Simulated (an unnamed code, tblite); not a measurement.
Cost and result up the ladder for (LiMe)2 ring (C2H6Li2) (10 atoms). Total charge 0; singlet. Geometry: PBE0-D4/def2-TZVP.

```xyz
10

Li    0.785   -0.736   -0.021
C    -0.658   -0.657   -1.532
Li   -0.811    0.708    0.043
C     0.655    0.652    1.535
H    -1.085    0.116   -2.195
H    -1.445   -1.424   -1.469
H     0.107   -1.115   -2.183
H     1.460    1.395    1.421
H    -0.083    1.162    2.179
H     1.075   -0.102    2.223
```

The unnamed code on 4 threads of Arm Neoverse V1 on a shared host; xTB runs through tblite. Times are rough, summed over both states, and most runs start from the orbitals of an earlier one. PBE0-D4/def2-TZVP serves as the yardstick here, not as an exact answer. The other state is a triplet.

The xTB rows come from tblite.

xTB has no spin-polarisation term.

```tsv
level	functions	vertical triplet (eV)	difference from PBE0-D4/def2-TZVP (eV)
GFN1-xTB	28	3.03	-0.81
PBE-D4/def2-TZVP	126	3.50	-0.34
r2SCAN-D4/def2-TZVP	126	3.67	-0.17
GFN2-xTB	22	3.75	-0.09
PBE0-D4/def2-TZVP	126	3.84	0.00
```

**Question.** Estimate how long each takes.

**Answer.** PBE-D4/def2-TZVP 3.2 s; PBE0-D4/def2-TZVP 4.4 s; r2SCAN-D4/def2-TZVP 4.5 s. On shared hardware such times vary by a factor of up to 3.
